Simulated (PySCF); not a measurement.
Spin states and ions at one geometry of [Ra(OH)]+

PySCF 2.14.0, RKS B3LYP, Ra CRENBL with ECP78, O def2-SVP, H def2-SVP; non-relativistic Hamiltonian with scalar-relativistic core potentials where named; density fitting; no spin-orbit coupling; singlets restricted, open shells unrestricted. The geometry is relaxed for charge +1, singlet, vacuum:

```xyz
3

Ra   -0.0410    0.0000   -0.0360
O     0.1515    0.0000    2.2116
H     0.2351    0.0000    3.1714
```

Energies count from the relaxed state; an electron taken off or put on is at rest in vacuum. Charges and spins are Mulliken's.

```csv
state,energy (eV),spin squared,charge on Ra1 (e),spin on Ra1 (e),dipole about the centre of mass (D)
"charge +1, singlet, vacuum",0.00,0.00,1.44,0.00,4.11
"charge +2, doublet, vacuum",14.02,0.75,1.85,0.01,2.66
"charge 0, doublet, vacuum",-4.73,0.75,0.49,1.00,1.45
```

Q: What does the state charge +1, triplet, vacuum give?

A: energy (eV) 4.76, spin squared 2.00, charge on Ra1 (e) 0.87, spin on Ra1 (e) 1.01, dipole about the centre of mass (D) 2.81.

With an electron taken off (doublet) the charges change, summed by element, by Ra +0.41 e, O +0.48 e, H +0.11 e. The vertical ionisation energy is 14.02 eV, against −ε(HOMO) = 11.04 eV of the relaxed state. The level lies 3.0 eV too high, as is usual for semilocal functionals and global hybrids, which keep a self-interaction error.

With an electron put on (doublet) the charges change, summed by element, by Ra -0.95 e, O -0.01 e, H -0.04 e. The vertical electron affinity is 4.73 eV, against −ε(LUMO) = 6.19 eV of the relaxed state.

Open shells may have lower solutions than those found.

No frequency check is given that shows the relaxed geometry to be a minimum.

Cost: 5 timed runs behind this (inputs of 3 atoms) needed 0.5 to 6.3 s of wall time each (median 1.2 s), on 2 threads of Arm Neoverse V1. The hosts were shared, so the times are rough.
